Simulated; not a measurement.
Consider the ligand exchange at the Si–N bond: `C=N[SiH](C)[SiH3]` + HI → `C[SiH]([SiH3])I` + `C=N`.

Program: an electronic-structure code. Geometries: PBE0-D4/def2-TZVP. ΔE: electronic, gas phase. CCSD(T)/CBS adds triple-zeta CCSD(T) − MP2 to the extrapolated MP2 energy (def2 sets, frozen cores). This one scheme is used for every species. Elements past krypton have def2 core potentials. For I outer-core shells are correlated without core-valence functions, which leaves a few kJ/mol of doubt a bond. One conformer a species, not always the lowest.

```
            species  CCSD(T)/CBS(def2) energy (Eh)
`C=N[SiH](C)[SiH3]`                     -714.37309
                 HI                     -298.03592
  `C[SiH]([SiH3])I`                     -917.91010
              `C=N`                      -94.52360
```

Question: Work out ΔE.

Answer: ΔE = (-917.91010) + (-94.52360) − (-714.37309) − (-298.03592) = -0.02469 Eh = -15.5 kcal/mol.

Largest T1 diagnostic among the species: 0.013.

Wall times of runs on species here: PBE0-D4/def2-TZVP relaxation (4 runs), 2 to 65 s each. They ran on 2 to 4 threads of Arm Neoverse N1 or Arm Neoverse V2 (where recorded). Some shared hosts; development build.
